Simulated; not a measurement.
The numbers below are computed, except where a source is named.
All-electron atom: Rf2+ in [Rn] 5f14 7s2. Level of theory: scalar-relativistic Kohn-Sham, LB94 model potential, spin-unpolarised, spherical densities, finite nucleus; Fermi nuclear charge, rms radius 5.95 fm (estimated from 0.836 A^(1/3) + 0.57 fm) (a radial shooting solver on a logarithmic mesh with Libxc functionals).

Local quantities along the radius. ELF = 1/(1 + alpha^2) is the electron localisation function; alpha = (tau - tau_W)/tau_unif compares the Pauli kinetic energy density with that of the uniform gas; -r V(r) is the screened charge that the Kohn-Sham potential presents (atomic units); s = |grad rho|/(2 (3 pi^2)^(1/3) rho^(4/3)) is the reduced gradient; r v_xc is r times the local exchange-correlation potential (hartree bohr). tau is taken from the large components.

r (bohr),ELF,alpha,-r V(r),s,r v_xc
0.0009139,1.000,0.01804,103.3,0.9926,-0.2208
0.001259,0.999,0.02263,103.1,0.8687,-0.2635
0.001733,0.999,0.02990,102.7,0.7813,-0.3149
0.002387,0.998,0.04224,102.2,0.7268,-0.3757
0.003287,0.996,0.06514,101.5,0.7030,-0.4460
0.004527,0.988,0.1123,100.6,0.7088,-0.5238
0.006184,0.955,0.2167,99.38,0.7391,-0.6015
0.008516,0.814,0.4776,97.79,0.7723,-0.6714
0.01173,0.489,1.022,95.70,0.7210,-0.7090
0.01615,0.336,1.406,92.96,0.4850,-0.7045
0.02224,0.520,0.9605,89.51,0.2920,-0.7513
0.03063,0.737,0.5978,85.33,0.3306,-0.9172
0.04218,0.667,0.7067,80.26,0.4560,-1.089
0.05809,0.368,1.311,74.08,0.4009,-1.109
0.08,0.512,0.9757,66.80,0.1961,-1.137
0.1102,0.694,0.6646,58.84,0.3302,-1.408
0.1517,0.376,1.289,50.18,0.3980,-1.463
0.2089,0.530,0.9410,40.95,0.1600,-1.435
0.2877,0.689,0.6720,32.38,0.3840,-1.772
0.3962,0.309,1.494,24.56,0.4798,-1.657
0.5456,0.574,0.8621,17.40,0.2337,-1.540
0.7514,0.574,0.8615,11.76,0.4120,-1.754
1.027,0.478,1.045,7.804,0.5058,-1.705
1.414,0.487,1.027,5.420,0.7086,-1.645
1.947,0.271,1.642,4.159,1.064,-1.485
2.681,0.291,1.560,3.455,1.239,-1.251
3.692,0.803,0.4955,3.240,2.265,-1.206
5.085,0.968,0.1832,3.136,6.684,-1.133
7.002,0.982,0.1350,3.022,31.40,-1.022

On this mesh the ELF has minima near r = 0.016, 0.058, 0.18, 0.40, 1.0, 2.3 bohr, which separate the shells, and maxima near 0.036 (0.74), 0.11 (0.69), 0.64 (0.64), 1.2 (0.50).

The calculation behind this needed 9.7 s of wall time on one thread (processor not recorded).
